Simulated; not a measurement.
Sb40+, configuration [Ne] 3p1 (not the ground configuration).

Calculated with a radial shooting solver on a logarithmic mesh with Libxc functionals: scalar-relativistic Kohn-Sham, r2SCAN, spin-unpolarised, spherical densities, finite nucleus; meta-GGA in the generalised Kohn-Sham scheme; Fermi nuclear charge, rms radius 4.6802 fm.

Energy parts (eV):
part                       energy
total                 -136657.159
kinetic                144297.944
electron-nucleus      -293805.599
Hartree                 15301.938
exchange-correlation    -2451.441

Orbitals (lengths in bohr, moments of r in powers of bohr; <r^-3> diverges for s and p1/2; r(max) is where P^2 peaks):
1s: occ. 2; eigenvalue (eV) -32927.68; <1/r> 54.35; r(max) 0.01834; <r^4> 3.117e-06
2s: occ. 2; eigenvalue (eV) -7049.941; <1/r> 12.67; r(max) 0.1027; <r^4> 0.0004881
2p: occ. 6; eigenvalue (eV) -6601.127; <1/r> 12.12; <r^-3> 5230; r(max) 0.08215; <r^4> 0.0003447
3p: occ. 1; eigenvalue (eV) -2719.819; <1/r> 4.995; <r^-3> 1368; r(max) 0.2643; <r^4> 0.01223

The highest occupied level is 3p at -2719.8 eV. The electron density at the nucleus is 2.108e+05 e/bohr^3 (large components only). Summed over all electrons, <r^2> = 0.2065 bohr^2, which gives a Langevin (diamagnetic) susceptibility term of -0.164 x 10^-6 cm^3/mol.

Run time: the calculation behind this took 0.04 s of wall time on one thread (processor not recorded).
